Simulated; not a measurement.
Results of a calculation; reference values are marked as such.
All-electron atom: the lawrencium ion Lr91+ in [Ne] 3s2.

Code: a radial shooting solver on a logarithmic mesh with Libxc functionals. Model: non-relativistic Kohn-Sham, LDA (Slater exchange, Perdew-Wang correlation), spin-unpolarised, spherical densities, point nucleus; relativity is left out, which matters for an element this heavy.

Energy parts (Ry):
total: -42635.0181
kinetic: 42632.2111
electron-nucleus: -87382.3733
Hartree: 2461.5288
exchange-correlation: -346.3847

Orbitals (lengths in bohr, moments of r in powers of bohr; r(max) is where P^2 peaks):
orbital  occ.  eigenvalue (Ry)    r(max)
1s          2        -10024.17  0.009747
2s          2        -2311.028   0.05221
2p          6        -2273.476   0.04029
3s          2        -988.3780    0.1339
3p          0        -974.5969    0.1243
4s          0        -545.1215    0.2563

The highest occupied level is 3s at -13447.6 eV. Summed over all electrons, <r^2> = 0.07173 bohr^2, which gives a Langevin (diamagnetic) susceptibility term of -0.0568 x 10^-6 cm^3/mol. The electron density at the nucleus is 7.906e+05 e/bohr^3. For comparison, the ionisation energy in NIST's Atomic Spectra Database is 16000 eV (theoretical). In exact Kohn-Sham theory the highest level is minus the ionisation energy, but local and semilocal functionals leave it too shallow, through self-interaction and a potential that decays too fast; potentials with the right tail come closer. The density falls to 0.001 e/bohr^3 at r = 0.40 bohr. Virial ratio -V/T = 2.00007.

The run behind this took 0.04 s (wall time) on one thread (processor not recorded).
